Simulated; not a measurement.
A geometry optimisation was started from the structure below. Al(OH)2 (intended: SMILES [OH][Al][OH]), every atom displaced at random, sigma 0.20 A.

```xyz
5

Al     0.2315    -0.6117    -0.0868
O      0.9151     0.0525    -1.2825
H      1.7810     0.6912    -1.2395
O     -1.1142    -0.5445     0.6653
H     -1.8134     0.4124     1.9435
```
Charge 0, spin multiplicity 2.

Question: Does this structure survive relaxation with B3LYP (VWN5)/def2-TZVP, unrestricted as run, and what comes out?

Answer: After 17 energy evaluations the energy has fallen by 107.9 kcal/mol and the intended bonds are there. Against the start: Newly counted as bonds: O4–H5 (1.74 → 0.96 Å). The end point (Cs): minimum.

Final geometry:
```xyz
5

Al     0.0694    -0.7996    -0.1318
O      0.9029     0.5438    -0.7827
H      1.6048     0.4719    -1.4325
O     -1.1591    -0.5437     1.0175
H     -1.4180     0.3275     1.3296
```

Another start of this set ends 0.20 kcal/mol lower at this level (same bonds; that end against this one: another conformation, H–O–Al–O torsions 180° against 0/180°; C2v). At the end point <S²> = 0.75. Bonds are judged by distance (1.2 times the sum of covalent radii, 1.32 for bridging hydrogen, 1.5 where pieces are held stiffly; atoms across a flat four-ring of two O, N, S or halogen bridges, and doubly bridged s-block atoms, are not joined).
